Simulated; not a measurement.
The numbers below are computed, except where a source is named.
Species: the dubnium ion Db25+. Configuration: [Xe] 4f14 5d(3/2: 4, 5/2: 5) 5f(5/2: 1, 7/2: 0) 6s2 (not the ground configuration).

Level of theory: Dirac Kohn-Sham, PBE, spin-unpolarised, spherical densities, finite nucleus; Fermi nuclear charge, rms radius 5.96 fm (estimated from 0.836 A^(1/3) + 0.57 fm) (a radial shooting solver on a logarithmic mesh with Libxc functionals).

Energy parts (hartree):
part                        energy
total                  -39482.5662
kinetic                 52895.6253
electron-nucleus      -104175.9824
Hartree                 12386.9921
exchange-correlation     -589.2013

Orbitals (lengths in bohr, moments of r in powers of bohr):
| orbital | occ. | eigenvalue (hartree) | <r^4> | <r^2> | small-component weight |
|---|---|---|---|---|---|
| 1s1/2 | 2 | -5943.550 | 9.346e-08 | 0.0001759 | 1.75e-01 |
| 2s1/2 | 2 | -1190.511 | 0.00001173 | 0.002528 | 4.24e-02 |
| 2p1/2 | 2 | -1156.656 | 6.346e-06 | 0.001674 | 4.28e-02 |
| 2p3/2 | 4 | -878.4445 | 0.00001576 | 0.002825 | 3.38e-02 |
| 3s1/2 | 2 | -330.6962 | 0.0004176 | 0.01651 | 1.48e-02 |
| 3p1/2 | 2 | -314.5882 | 0.0003428 | 0.01456 | 1.49e-02 |
| 3p3/2 | 4 | -248.2692 | 0.0006607 | 0.02054 | 1.22e-02 |
| 3d3/2 | 4 | -223.0430 | 0.0004036 | 0.01515 | 1.21e-02 |
| 3d5/2 | 6 | -210.8381 | 0.0004805 | 0.01669 | 1.15e-02 |
| 4s1/2 | 2 | -107.7602 | 0.007904 | 0.07437 | 5.69e-03 |
| 4p1/2 | 2 | -100.0928 | 0.007732 | 0.07273 | 5.60e-03 |
| 4p3/2 | 4 | -81.55793 | 0.01363 | 0.09716 | 4.58e-03 |
| 4d3/2 | 4 | -69.54667 | 0.01319 | 0.09319 | 4.36e-03 |
| 4d5/2 | 6 | -66.34760 | 0.01521 | 0.1003 | 4.14e-03 |
| 4f5/2 | 6 | -50.59719 | 0.01295 | 0.08751 | 3.80e-03 |
| 4f7/2 | 8 | -49.67425 | 0.01383 | 0.09065 | 3.71e-03 |
| 5s1/2 | 2 | -42.78772 | 0.1102 | 0.2835 | 2.16e-03 |
| 5p1/2 | 2 | -39.43208 | 0.1205 | 0.2948 | 2.07e-03 |
| 5p3/2 | 4 | -33.97885 | 0.1972 | 0.3786 | 1.72e-03 |
| 5d3/2 | 4 | -28.91325 | 0.2431 | 0.4158 | 1.55e-03 |
| 5d5/2 | 5 | -28.02508 | 0.2730 | 0.4412 | 1.48e-03 |
| 5f5/2 | 1 | -21.87383 | 0.3911 | 0.5174 | 1.21e-03 |
| 5f7/2 | 0 | -21.65248 | 0.4093 | 0.5299 | 1.19e-03 |
| 6s1/2 | 2 | -21.96629 | 1.064 | 0.8951 | 9.42e-04 |

The highest occupied level is 5f5/2 at -595.22 eV. The density falls to 0.001 e/bohr^3 at r = 1.75 bohr.

Timing: the calculation behind this took 0.19 s of wall time on one thread (processor not recorded).
